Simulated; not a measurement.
Species: the mendelevium ion Md4+. Configuration: [Rn] 5f11 (the NIST ground configuration). Calculated with a radial shooting solver on a logarithmic mesh with Libxc functionals: scalar-relativistic Kohn-Sham, PBE, spin-polarised, spherical densities, point nucleus; open shells are filled with parallel spins first (spin-orbit coupling, left out, can overturn this in heavy ions).

Unscreened Slater integrals over Kohn-Sham orbitals (hartree). They are taken over the spin-up orbitals.

integral     value
F0(5f,5f)  0.91277
F2(5f,5f)  0.45743
F4(5f,5f)  0.30042
F6(5f,5f)  0.22127
F0(5f,6p)  0.69717
F2(5f,6p)  0.29984
G2(5f,6p)  0.17983
G4(5f,6p)  0.13592
F0(5f,6s)  0.80894
G3(5f,6s)  0.24196
F0(6p,6p)  0.60833
F2(6p,6p)  0.33455
F0(6p,6s)  0.66519
G1(6p,6s)  0.40644
F0(6s,6s)  0.75151

Derived for the open shells (J is the average intra-shell exchange parameter used in DFT+U). 5f: F4/F2 = 0.657, F6/F2 = 0.484, J = (286 F2 + 195 F4 + 250 F6)/6435 = 0.03803 hartree.

Timing: the run behind this needed 0.41 s (wall time) on one thread (processor not recorded).
